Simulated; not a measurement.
System: COSi (charge 0, triplet). 
Geometry from a B3LYP-D3(BJ)/def2-TZVP optimisation:
```xyz
3

Si     0.0000     0.0000    -1.2357
C      0.0000     0.0000     0.5744
O      0.0000     0.0000     1.7317
```
Charge 0, spin multiplicity 3.

Question: Give the harmonic wavenumbers at B3LYP-D3(BJ)/def2-TZVP (finite differences of forces, unscaled).

Answer: 343, 343, 581, 1958 cm⁻¹. Zero-point energy 4.6 kcal/mol.

Question: From these and the geometry, give the ideal-gas thermochemistry at 298.15 K and 1 atm (rigid rotor, harmonic oscillator).

Answer: Point group C∞v, rotational symmetry number 1. Rotational constants 5.33, 5.33 GHz. S(trans) 37.99, S(rot) 16.02, S(vib) 2.88, S(elec, spin only) 2.18, S 59.1 cal/(mol K). H(298) - H(0) 2.64 kcal/mol; G - E(el) -10.4 kcal/mol.
